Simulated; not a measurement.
Reactions of `C[SiH2]CCF`.

Gas-phase electronic energies from the program, PBE0-D4/def2-TZVP geometries. CCSD(T)/CBS adds triple-zeta CCSD(T) − MP2 to the extrapolated MP2 energy (def2 sets, frozen cores). This one scheme is used for every species, atoms too. For atomizations the MP2-based limit and the directly extrapolated one differ by several kJ/mol either way, and by 10 to 25 for some Ge, Se and Sn compounds, so smaller differences from it don't rank the levels. Functionals use def2-TZVPP. B3LYP here is the variant with VWN-RPA as its local correlation; programs differ in this. Open shells (•) are unrestricted, without spin–orbit coupling. Spin–orbit coupling would lower the free atoms: a little for C, F, Si. def2 core potentials past Kr. Bonds to Sn are less sure, by a few kJ/mol each and by 10 to 20 or more in all where they break to atoms, as the def2 sets lack core-valence functions. Each species was taken in one conformer, which may not be the lowest.

| reaction | B3LYP-D4 (eV) | CCSD(T)/CBS(def2) (eV) |
| --- | --- | --- |
| `C[SiH2]CCF` + `[SiH3][SiH2][SiH3]` → `FC[SiH]([SiH3])[SiH3]` + `C[SiH2]C` | -0.13 | -0.10 |
| `C[SiH2]CCF` + `[OH][SnH3]` → `FC[O][SnH3]` + `C[SiH2]C` | -0.04 | 0.02 |
| `C[SiH2]CCF` + `OCF` → `C[SiH2]OCF` + `CCF` | -1.05 | -1.02 |
| `C[SiH2]CCF` → `CCCF` + `[SiH2]` | 2.74 | 2.79 |
| `C[SiH2]CCF` → `C[SiH2]C` + `[CH]F` | 3.77 | 3.79 |
| `C[SiH2]CCF` → `C[Si](C)(C)F` | -2.88 | -2.96 |
| `C[SiH2]CCF` → 3 C• + F• + 9 H• + Si• | 53.49 | 53.51 |
| `C[SiH2]CCF` + `BO` → `BOC[SiH2]C` + `CF` | 0.66 | 0.76 |
| `C[SiH2]CCF` → `FCC[SiH3]` + `[CH2]` (triplet) | 4.89 | 4.97 |
| `C[SiH2]CCF` + HCl → `FCC[SiH2]Cl` + CH₄ | -1.12 | -1.10 |

Largest T1 diagnostic: 0.018, for `[CH]F`.

Wall-clock times of runs on species here (2 to 14 atoms): PBE0-D4/def2-TZVPP single point (21 runs), 0.2 to 5.5 s each on 2 to 4 threads, plus one NVIDIA H100 GPU for one of the runs; PBE0-D4/def2-TZVP vibrational analysis (19 runs), 0.9 s to 3.7 min each on 2 to 4 threads. They ran on various AMD EPYC, Arm Neoverse and Intel Xeon processors (where recorded). Some hosts and some GPUs were shared, and the program was a development build.
